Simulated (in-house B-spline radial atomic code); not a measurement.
Ionisation energies along the 52-electron series, configuration 1s2 2s2 2p6 3s2 3p6 3d10 4s2 4p6 4d10 4f5/2(6), as differences of self-consistent energies. Dirac energy differences include first-order Breit, QED and recoil terms. NIST's values go from ground level to ground level; the uncertainty of those that are theory runs from under 0.1 % in few-electron ions to several per cent in heavy many-electron ones. Computed with an all-electron radial atomic-structure program (B-spline basis): Dirac-Hartree-Fock, jj configuration that fills j = l - 1/2 first, finite nuclei.

For ions that NIST doesn't list, the configuration is carried over from the isoelectronic series.

A number in brackets counts the electrons of a j subshell.

```json
{"ion": "Cn60+", "configuration after": "[Kr] 4d10 4f5/2(5)", "ionisation energy (eV)": "3848.2", "IE/(q+1)² (eV)": "1.0342", "-ε less Coulomb ΔSCF (eV)": "3.1144", "Breit and QED recoil part (eV)": "-2.3783"}
{"ion": "Fl62+", "configuration after": "[Kr] 4d10 4f5/2(5)", "ionisation energy (eV)": "4086.8", "IE/(q+1)² (eV)": "1.0297", "-ε less Coulomb ΔSCF (eV)": "3.1227", "Breit and QED recoil part (eV)": "-2.6289"}
{"ion": "Mc63+", "configuration after": "[Kr] 4d10 4f5/2(5)", "ionisation energy (eV)": "?", "IE/(q+1)² (eV)": "?", "-ε less Coulomb ΔSCF (eV)": "?", "Breit and QED recoil part (eV)": "?"}
{"ion": "Lv64+", "configuration after": "[Kr] 4d10 4f5/2(5)", "ionisation energy (eV)": "?", "IE/(q+1)² (eV)": "?", "-ε less Coulomb ΔSCF (eV)": "?", "Breit and QED recoil part (eV)": "?"}
{"ion": "Ts65+", "configuration after": "[Kr] 4d10 4f5/2(5)", "ionisation energy (eV)": "4457.7", "IE/(q+1)² (eV)": "1.0233", "-ε less Coulomb ΔSCF (eV)": "3.134", "Breit and QED recoil part (eV)": "-3.037"}
{"ion": "Og66+", "configuration after": "[Kr] 4d10 4f5/2(5)", "ionisation energy (eV)": "4584.8", "IE/(q+1)² (eV)": "1.0213", "-ε less Coulomb ΔSCF (eV)": "3.1374", "Breit and QED recoil part (eV)": "-3.1821"}
```

Q: Fill in the row of Mc63+.

A: ionisation energy (eV): 4208.7; IE/(q+1)² (eV): 1.0275; -ε less Coulomb ΔSCF (eV): 3.1267; Breit and QED recoil part (eV): -2.7605.

Q: Fill in the row of Lv64+.

A: ionisation energy (eV): 4332.3; IE/(q+1)² (eV): 1.0254; -ε less Coulomb ΔSCF (eV): 3.1304; Breit and QED recoil part (eV): -2.8965.

Cost: 12 timed runs behind this took 0.43 to 1.3 s of wall time each (median 0.64 s), on one thread (processor not recorded).
